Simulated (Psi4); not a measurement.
H$_{4}$Al$_{2}$Br$_{2}$O$_{4}$, singlet, geometry from GFN2-xTB (such geometries of metal compounds can be far from the true shape). Base run: Psi4 with HF/STO-3G.

Input for Psi4:
```
memory 2 GB

molecule mol {
0 1
  Al    1.543944   -0.034273   -0.015928
  Al   -1.543871    0.034345    0.021741
  Br    0.040952    1.858054   -0.027716
  O     2.203254   -0.029968    1.480592
  H     2.626787   -0.028707    2.322552
  O     2.180662   -0.067297   -1.521778
  H     2.587677   -0.086986   -2.371616
  Br   -0.041059   -1.858160    0.019105
  O    -2.165653    0.067118    1.533890
  H    -2.568056    0.086733    2.385927
  O    -2.217956    0.030450   -1.468117
  H    -2.646044    0.029318   -2.307768
}

set basis sto-3g
set reference rhf

energy('scf')
print_variables()
```

Variants of this job, named by their change:

| change | ΔE vs base (mEh) | SCF cycles | basis functions | outcome |
|---|---|---|---|---|
| base | 0.000 | 7 | 78 | converged |
| damping_percentage = 20 | 0.000 | 15 | 78 | converged |
| df_basis_scf = def2-universal-jkfit | 0.000 | 7 | 78 | converged |
| d_convergence = 1e-4 | 0.000 | 6 | 78 | converged |
| basis_guess = true | 0.000 | 6 | 78 | converged |
| damping_percentage = 50 | - | - | 78 | not converged |
| scf_type = out_of_core | 0.695 | 7 | 78 | converged |
| e_convergence = 1e-10 | 0.000 | 9 | 78 | converged |
| scf_type = direct | 0.695 | 9 | 78 | converged |
| level_shift = 1.0 | 0.000 | 7 | 78 | converged |
| puream = true | 0.000 | 7 | 78 | converged |
| scf_type = pk | 0.695 | 7 | 78 | converged |
| guess = gwh | 0.000 | 8 | 78 | converged |
